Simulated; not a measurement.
`C[O][Mo](=[O])([Cl])([Cl])[Cl]` + H₂O → `C[O][Mo](=[O])([OH])([Cl])[Cl]` + HCl at 500 K and 1 bar (formal hydrolysis of a Mo–Cl bond).

Program: an electronic-structure code. Geometries: PBE0-D4/def2-TZVP. ΔE: electronic, gas phase. CCSD(T)/CBS adds triple-zeta CCSD(T) − MP2 to the extrapolated MP2 energy (def2 sets, frozen cores). This one scheme is used for every species. def2 core potentials past Kr. For Mo outer-core shells are correlated without core-valence functions, which leaves a few kJ/mol of doubt a bond. One conformer a species, not always the lowest.

```tsv
species	CCSD(T)/CBS energy (Eh)	H − E (kJ/mol)	S (J/(mol·K))
`C[O][Mo](=[O])([Cl])([Cl])[Cl]`	-1637.85044	190.1	505.6
H₂O	-76.37941	73.2	206.3
`C[O][Mo](=[O])([OH])([Cl])[Cl]`	-1253.84187	224.6	508.4
HCl	-460.38127	32.5	201.9
```

H − E and S are ideal-gas, rigid-rotor, harmonic terms from PBE0-D4/def2-TZVP, for one conformer and one mirror image of each species. 1 Eh = 2625.50 kJ/mol, R = 8.31446 J/(mol·K).

Question: By hand: ΔE, ΔH, ΔS and ΔG.

Answer: ΔE = (-1253.84187) + (-460.38127) − (-1637.85044) − (-76.37941) = 0.00671 Eh = 17.6 kJ/mol. Δ(H − E) = 224.6 + 32.5 − 190.1 − 73.2 = -6.2, so ΔH = 11.4 kJ/mol. ΔS = 508.4 + 201.9 − 505.6 − 206.3 = -1.6 J/(mol·K). ΔG = 11.4 − 500 × (-1.6)/1000 = 12.2 kJ/mol.

Question: By hand: the equilibrium constant, and the temperature at which ΔG would vanish if ΔH and ΔS stayed fixed.

Answer: log₁₀ K = −ΔG/(RT ln 10) = -1.3. ΔH and −TΔS have one sign here, so there is no such temperature.

The number of gas molecules stays the same, so ΔS is small and ΔH decides. A doubt of 5 kJ/mol in ΔE shifts log₁₀ K by 0.5 here. Other conformers and mirror images would add mixing entropy, several J/(mol·K) or more a flexible species. Modes under 60 cm⁻¹, often nearly free rotors, make the harmonic entropy too high. These are equilibria of isolated gas molecules and say nothing of rates. Largest T1 diagnostic: 0.025 (customary marks: 0.02 for closed shells, 0.045 for open ones).

ΔS is within the doubt of such terms, so its sign, and with it that verdict, could turn.

Wall-clock times of runs on species here (2 to 11 atoms): PBE0-D4/def2-TZVP relaxation (4 runs), 0.65 to 25 s each on 2 threads, plus one NVIDIA H100 GPU for 2 of the runs; PBE0-D4/def2-TZVP vibrational analysis (4 runs), 0.8 s to 1.9 min each on 2 threads, plus one NVIDIA H100 GPU for 2 of the runs. The processor was AMD EPYC 7R13 (where recorded). Some hosts and some GPUs were shared with other jobs. The program was a development build.
